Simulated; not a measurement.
Db7+, 98 electrons, occupied as [Rn] 5f12 (the NIST ground configuration). Calculated with a radial shooting solver on a logarithmic mesh with Libxc functionals: scalar-relativistic Kohn-Sham, PBE, spin-polarised, spherical densities, point nucleus; open shells are filled with parallel spins first (spin-orbit coupling, left out, can overturn this in heavy ions).

Normalised radial functions P(r) = r R(r), r in bohr:

r,6p down,6d up
0.001561,0.0088,0.0001
0.002099,0.0138,0.0002
0.002822,0.0215,0.0003
0.003794,0.0332,0.0007
0.0051,0.0505,0.0015
0.006857,0.0752,0.0032
0.00922,0.1084,0.0067
0.0123,0.1477,0.0135
0.01653,0.1888,0.0267
0.02223,0.2150,0.0506
0.02988,0.1995,0.0896
0.04018,0.1123,0.1447
0.05402,-0.0526,0.2037
0.07263,-0.2333,0.2309
0.09764,-0.2850,0.1696
0.1313,-0.0801,-0.0120
0.1765,0.2757,-0.2381
0.2373,0.3861,-0.3049
0.319,-0.0130,-0.0579
0.4289,-0.5247,0.3388
0.5767,-0.4213,0.4531
0.7754,0.3338,0.0630
1.042,0.9807,-0.5457
1.402,0.9843,-0.9023
1.884,0.5494,-0.7968
2.533,0.1714,-0.4267
3.406,0.0259,-0.1258
4.579,0.0015,-0.0174

6p down: eigenvalue -123.74 eV, 4 radial nodes at r = 0.0497, 0.141, 0.317, 0.690 bohr, <r> = 1.30 bohr, 90 % of the charge inside 1.84 bohr. 6d up (empty): eigenvalue -79.541 eV, 3 radial nodes at r = 0.129, 0.333, 0.800 bohr, <r> = 1.67 bohr, 90 % of the charge inside 2.38 bohr.

Time and hardware: the run behind this needed 0.4 s on one thread (processor not recorded).
